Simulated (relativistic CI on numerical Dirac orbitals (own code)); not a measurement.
# Inner-shell lines of Hf⁴⁶⁺

Computed by Dirac-Coulomb-Breit CI, separate exchange-only KLI orbitals for each configuration, model QED (radiative potential, 1s self-energy scaled to tabulated hydrogen-like ionisation energies), valence Slater integrals scaled by 0.85 (own radial code, finite nucleus).

Configurations in the expansion (outside the closed core 1s2 2s2 3s2 3p6): 2p6 3d8, 2p5 3d9, 2p5 3d8 4s, 2p5 3d8 4d. Levels of other configurations are missing.

The table holds the strongest lines. The upper levels have an inner-shell vacancy. Auger decay, open to those above the ionisation limit, is not computed, and radiative decays to configurations outside the model are missing too. Absolute energies can be off by a few tenths of a per cent, and at this charge the scaling can make term splittings too narrow, so close lines can change order. LS names give the leading component, which can be well under half, for lower levels too. Brackets number the levels in order of energy.

| λ (Å) | Upper | Lower | A (s⁻¹) | gA (s⁻¹) |
| --- | --- | --- | --- | --- |
| 1.54459 | 2p5 3d9 1D°_2 [11] | 2p6 3d8 1D_2 [2] | 1.06e+15 | 5.29e+15 |
| 1.54438 | 2p5 3d9 3F°_4 [10] | 2p6 3d8 3F_4 [1] | 4.83e+14 | 4.34e+15 |
| 1.5431 | 2p5 3d9 3F°_3 [15] | 2p6 3d8 1G_4 [6] | 1.20e+15 | 8.37e+15 |
| 1.54209 | 2p5 3d9 3P°_1 [16] | 2p6 3d8 3P_2 [5] | 1.02e+15 | 3.07e+15 |
| 1.54197 | 2p5 3d9 3D°_2 [14] | 2p6 3d8 3F_3 [4] | 1.04e+15 | 5.20e+15 |
| 1.54135 | 2p5 3d9 3D°_3 [12] | 2p6 3d8 3F_4 [1] | 1.66e+15 | 1.16e+16 |
| 1.54087 | 2p5 3d9 1P°_1 [13] | 2p6 3d8 1D_2 [2] | 8.52e+14 | 2.56e+15 |
| 1.35364 | 2p5 3d9 3F°_3 [19] | 2p6 3d8 1G_4 [6] | 1.08e+15 | 7.59e+15 |
| 1.35357 | 2p5 3d9 3F°_2 [20] | 2p6 3d8 3F_2 [8] | 8.21e+14 | 4.11e+15 |
| 1.35332 | 2p5 3d9 3P°_2 [18] | 2p6 3d8 3P_2 [5] | 6.37e+14 | 3.18e+15 |
| 1.35212 | 2p5 3d9 3P°_2 [18] | 2p6 3d8 3F_3 [4] | 5.16e+14 | 2.58e+15 |
| 1.35182 | 2p5 3d9 3F°_3 [19] | 2p6 3d8 3F_3 [4] | 4.51e+14 | 3.16e+15 |
| 1.35127 | 2p5 3d9 3D°_1 [21] | 2p6 3d8 3F_2 [8] | 1.37e+15 | 4.11e+15 |
| 1.24494 | 2p5 3d8 4d 1G°_4 [274] | 2p6 3d8 1G_4 [6] | 3.50e+14 | 3.15e+15 |
| 1.24459 | 2p5 3d8 4d 3F°_2 [322] | 2p6 3d8 3F_2 [8] | 5.19e+14 | 2.59e+15 |
| 1.24452 | 2p5 3d8 4d 3G°_3 [323] | 2p6 3d8 3F_2 [8] | 5.26e+14 | 3.68e+15 |
| 1.24446 | 2p5 3d8 4d 3G°_5 [147] | 2p6 3d8 3F_4 [1] | 2.46e+14 | 2.71e+15 |
| 1.11508 | 2p5 3d8 4d 3G°_5 [370] | 2p6 3d8 3F_4 [1] | 2.71e+14 | 2.98e+15 |
| 1.11505 | 2p5 3d8 4d 3F°_4 [371] | 2p6 3d8 3F_4 [1] | 3.16e+14 | 2.85e+15 |
| 1.11474 | 2p5 3d8 4d 3I°_5 [440] | 2p6 3d8 1G_4 [6] | 2.52e+14 | 2.77e+15 |

The run behind this needed 0.65 s (wall time) on one thread (processor not recorded).
